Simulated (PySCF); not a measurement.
Au(pzH)Br, C3H4AuBrN2: shieldings with and without spin–orbit coupling

Bonds: Au1-N2 2.061 Å, Au1-Br11 2.374 Å, N2-C3 1.332 Å, N2-N6 1.334 Å, C3-C4 1.404 Å, C4-C5 1.383 Å, C5-N6 1.345 Å. C3 carries H7; C4 carries H8; C5 carries H9; N6 carries H10.

Calculated values (PySCF 2.14.0): GIAO shieldings, PBE0/pcSseg-1 (x2c-TZVPall-2c with s functions decontracted on Au, x2c-TZVPall-2c with s functions decontracted on Br), isolated molecule, Gaussian nuclear model, PBE0-D3(BJ)/def2-SVP geometry.

Isotropic shieldings, spin-free X2C:
```json
{"atoms": "Au1", "σ (ppm)": "6929"}
{"atoms": "Br11", "σ (ppm)": "2954"}
{"atoms": "N2", "σ (ppm)": "0.6"}
{"atoms": "N6", "σ (ppm)": "43.6"}
{"atoms": "C3", "σ (ppm)": "38.5"}
{"atoms": "C4", "σ (ppm)": "72.5"}
{"atoms": "C5", "σ (ppm)": "52.6"}
{"atoms": "H7", "σ (ppm)": "23.42"}
{"atoms": "H8", "σ (ppm)": "24.56"}
{"atoms": "H9", "σ (ppm)": "23.76"}
{"atoms": "H10", "σ (ppm)": "21.87"}
```

Question: Give the shieldings of the two-component calculation and the changes.

Answer: 
```
atoms  place against the nearest atom past Zn  spin change  σ, full (ppm)
  Au1                                  itself        +5541          12470
 Br11                                  itself         +283           3236
   N2                                  bonded        -15.7          -15.1
   N6                            2 bonds away         +0.7           44.3
   C3                            2 bonds away         +1.2           39.7
   C4                            3 bonds away         -0.7           71.8
   C5                            3 bonds away         +0.2           52.8
   H7                            3 bonds away        -0.12          23.30
   H8                            4 bonds away        -0.08          24.48
   H9                            4 bonds away        -0.21          23.55
  H10                            3 bonds away        -0.11          21.75
```

Spin change: spin–orbit X2C less spin-free X2C; at a heavy nucleus it also holds the spin-dependent field terms, which shield all compounds of the element alike (a few ppm at F already). Among H and C the largest spin change is at C3 (2 bonds away): shielded by 1.2 ppm, so its chemical shift falls against a spin-free estimate.

Question: How much does spin–orbit coupling lower the total energy, and what happens to the HOMO–LUMO gap?

Answer: With screened-nuclear spin–orbit coupling the energy falls by 514.4 eV, nearly all of it in the cores of the heavy atoms; the gap goes from 5.32 to 5.15 eV.

Cost: of two timed runs behind this (inputs of 11 atoms), the shorter took 76 s of wall time and the longer 5.2 min, on one thread of AMD EPYC 9R45. The hosts were shared with other jobs, which can slow a run.
